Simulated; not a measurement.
Results of a calculation; reference values are marked as such.
The moscovium ion Mc23+, configuration [Rn] 5f6 (not the ground configuration). Code: a radial shooting solver on a logarithmic mesh with Libxc functionals. Model: Dirac Kohn-Sham, LDA (Slater exchange, Perdew-Wang correlation), spin-unpolarised, spherical densities, finite nucleus; open shells fill j = l - 1/2 first; Fermi nuclear charge, rms radius 6.1 fm (estimated from 0.836 A^(1/3) + 0.57 fm).

Normalised radial functions P(r) = r R(r) (large component), r in bohr:

r,5f5/2,6p3/2
0.001013,0.0000,0.0049
0.001351,0.0000,0.0082
0.001787,0.0000,0.0132
0.002365,0.0000,0.0212
0.003129,0.0000,0.0337
0.00414,0.0001,0.0526
0.005477,0.0001,0.0806
0.007247,0.0003,0.1199
0.009666,0.0009,0.1734
0.01279,0.0023,0.2347
0.01692,0.0058,0.2935
0.02239,0.0142,0.3245
0.02963,0.0337,0.2889
0.0392,0.0763,0.1481
0.05186,0.1614,-0.0975
0.06917,0.3175,-0.3590
0.09153,0.5431,-0.4178
0.1211,0.7891,-0.1192
0.1602,0.9051,0.3881
0.212,0.6784,0.5702
0.2805,0.0115,0.0411
0.3712,-0.8675,-0.7052
0.495,-1.4534,-0.5979
0.655,-1.3589,0.4702
0.8667,-0.8099,1.2815
1.147,-0.2943,1.0473
1.517,-0.0574,0.3931
2.007,-0.0049,0.0634
2.656,-0.0001,0.0036

5f5/2: eigenvalue -635.41 eV, 1 radial node at r = 0.282 bohr, <r> = 0.585 bohr, 90 % of the charge inside 0.855 bohr. 6p3/2: eigenvalue -519.58 eV, 4 radial nodes at r = 0.0469, 0.130, 0.285, 0.587 bohr, <r> = 0.931 bohr, 90 % of the charge inside 1.29 bohr.

The calculation behind this took 0.25 s of wall time on one thread of Arm Neoverse N1. The host was shared, so the time is rough.
